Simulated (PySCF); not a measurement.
Trends in electronic spectra. Computed with TDDFT wB97X-D/def2-SVPD, vertical, gas phase, core orbitals frozen in the response (PySCF). Geometries: GFN2-xTB; one conformer of each isolated species. Triplets are in the Tamm–Dancoff approximation. 'Strongest' means the level of largest summed f among the lowest 8 singlets; it needn't be the same kind of state in each.

Question: Rank by computed LUMO energy, highest first.
A. `O=Cc1cc(S)on1`
B. `N#CC[C@@H]1CC[SiH2]1`
C. `C=C1[SiH2]O[Si@@]1(Cl)CC`
D. `C=C1[SiH2]OC[Si@]1(C)Cl`
E. `C=C1[Si@](O[SiH2]1)(C)CCl`
F. `C=N[Si@@H](C)C#CC`
G. `C=C/C=N\[SiH2]C=C`

Answer: B (1.57 eV), F (1.09 eV), E (0.83 eV), C (0.71 eV), D (0.52 eV), G (0.04 eV), A (-0.45 eV).

| SMILES | LUMO (eV) | f (strongest) | f (S1) | gap (eV) | strongest (eV) | S1 mainly |
| --- | --- | --- | --- | --- | --- | --- |
| N#CC[C@@H]1CC[SiH2]1 | 1.57 | 0.06 | 0.023 | 11.57 | 7.32 | H-1→L (62%) |
| C=N[Si@@H](C)C#CC | 1.09 | 0.08 | 0.000 | 9.84 | 7.22 | H→L (95%) |
| C=C1[SiH2]O[Si@@]1(C)CCl | 0.83 | 0.16 | 0.000 | 10.23 | 7.09 | H→L (85%) |
| C=C1[SiH2]O[Si@@]1(Cl)CC | 0.71 | 0.33 | 0.000 | 10.12 | 6.86 | H→L (93%) |
| C=C1[SiH2]OC[Si@]1(C)Cl | 0.52 | 0.15 | 0.001 | 9.89 | 6.83 | H→L (86%) |
| C=C/C=N\[SiH2]C=C | 0.04 | 0.59 | 0.001 | 8.82 | 5.95 | H→L (94%) |
| O=Cc1cc(S)on1 | -0.45 | 0.49 | 0.000 | 8.69 | 6.64 | H-1→L (92%) |

H and L stand for HOMO and LUMO.

- `N#CC[C@@H]1CC[SiH2]1`: Löwdin shares by element: HOMO carbon 56% or more, silicon 21% (atoms not listed hold the other 23%); LUMO silicon 32%, hydrogen 20% or more, carbon 9% or more (atoms not listed hold the other 39%).
- `C=N[Si@@H](C)C#CC`: Löwdin shares by element: HOMO nitrogen 57%, carbon 16% or more, silicon 9%, hydrogen 6% or more; LUMO carbon 39% or more, nitrogen 31%, silicon 6%, hydrogen 6% or more (atoms not listed hold the other 18%).
- `C=C1[SiH2]O[Si@@]1(C)CCl`: Löwdin shares by element: HOMO carbon 39% or more, silicon 23% (atoms not listed hold the other 38%); LUMO carbon 65% or more, silicon 15% (atoms not listed hold the other 21%).
- `C=C1[SiH2]O[Si@@]1(Cl)CC`: Löwdin shares by element: HOMO carbon 40% or more, silicon 24% (atoms not listed hold the other 37%); LUMO carbon 64% or more, silicon 15% (atoms not listed hold the other 21%).
- `C=C1[SiH2]OC[Si@]1(C)Cl`: Löwdin shares by element: HOMO carbon 33% or more, oxygen 19%, silicon 12% or more (atoms not listed hold the other 36%); LUMO carbon 61% or more, silicon 16% (atoms not listed hold the other 23%).
- `C=C/C=N\[SiH2]C=C`: Löwdin shares by element: HOMO nitrogen 56%, carbon 19% or more, silicon 11%; LUMO carbon 61% or more, nitrogen 23% (atoms not listed hold the other 16%).
- `O=Cc1cc(S)on1`: Löwdin shares by element: HOMO sulfur 40%, carbon 32% or more, nitrogen 16%; LUMO carbon 38% or more, oxygen 24% or more, nitrogen 21% (atoms not listed hold the other 17%).

Timing: 7 timed runs behind this (TDDFT wB97X-D/def2-SVPD; inputs of 11 to 17 atoms) took 45 s to 2.9 min of wall time each (median 73 s), on one thread of various Arm Neoverse and Intel Xeon processors (where recorded). Some hosts were shared, so the times are rough.
